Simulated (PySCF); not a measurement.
Isomers C₆H₁₀O:

A. `InChI=1S/C6H10O/c1-6(2,3)4-5-7/h4H,1-3H3`
B. `CCC1=CCCO1`
C. `InChI=1S/C6H10O/c1-4-6(2)5-7-3/h4H,1-2,5H2,3H3`

Spectrum 1. ¹H NMR (400 MHz, computed): δ 6.69 (m, 1H), 5.88 (br s, 1H), 5.51 (br s, 1H), 5.26 (m, 1H), 5.14 (m, 1H), 4.15 (s, 2H), 3.67 (s, 3H). ¹³C{¹H} NMR (computed): δ 149.3 (C), 145.8 (CH), 124.6 (CH2), 116.3 (CH2), 75.7 (CH2), 61.3 (CH3).

Spectrum 2. ¹H NMR (400 MHz, computed): δ 2.73 (s, 1H), 1.21 (s, 9H). ¹³C{¹H} NMR (computed): δ 205.1 (C), 34.1 (CH3), 32.5 (CH), 32.3 (C).

Spectrum 3. ¹H NMR (400 MHz, computed): δ 4.63 (t, 1H), 4.53 (m, 2H), 2.88 (m, 2H), 2.11 (q, 2H), 1.12 (t, 3H). ¹³C{¹H} NMR (computed): δ 170.6 (C), 96.2 (CH), 71.4 (CH2), 35.0 (CH2), 26.4 (CH2), 17.2 (CH3).

No relativistic terms, fast rotation and ring inversion assumed for equivalent nuclei, one computed conformer, isolated molecule. Geometry from GFN2-xTB; shielding tensors at PBE0/pcSseg-1 (GIAO); PySCF 2.14.

Referencing at the same level of theory: TMS for ¹H, ¹³C. Where no couplings were computed, multiplicities follow the n + 1 count of equivalent neighbours, and m marks all less simple cases (inequivalent or close neighbours, rings, F or P nearby). Shifts are as computed. Against solution values, carbons near 30 ppm lie about +3 ppm off and those near 130 ppm about +5 ppm. Of 1211 compounds with measured shifts, 218 miss one by over three times the rms of a fit or turn the order of signals round; such compounds aren't used in these exercises.

Task: Match each spectrum to its structure.

Result: 1–C, 2–A, 3–B.

- Spectrum 1 (C): 6 ¹³C signals; δC 149.3 is a fully substituted alkene carbon; δC 145.8 is an alkene CH.
- Spectrum 2 (A): 4 ¹³C signals; δC 34.1 is a methyl carbon; δC 32.3 is an allylic quaternary sp3 carbon.
- Spectrum 3 (B): 6 ¹³C signals; δC 170.6 is an alkene carbon bearing oxygen; δC 96.2 is a β carbon of an enol-ether or enamine type C=C.

Time and hardware: 3 timed runs behind this (PBE0/pcSseg-1 NMR shielding; inputs of 17 atoms) needed 20 to 62 s of wall time each, on one thread of AMD EPYC or Intel Xeon Platinum 8488C (where recorded). Some hosts were shared with other jobs.
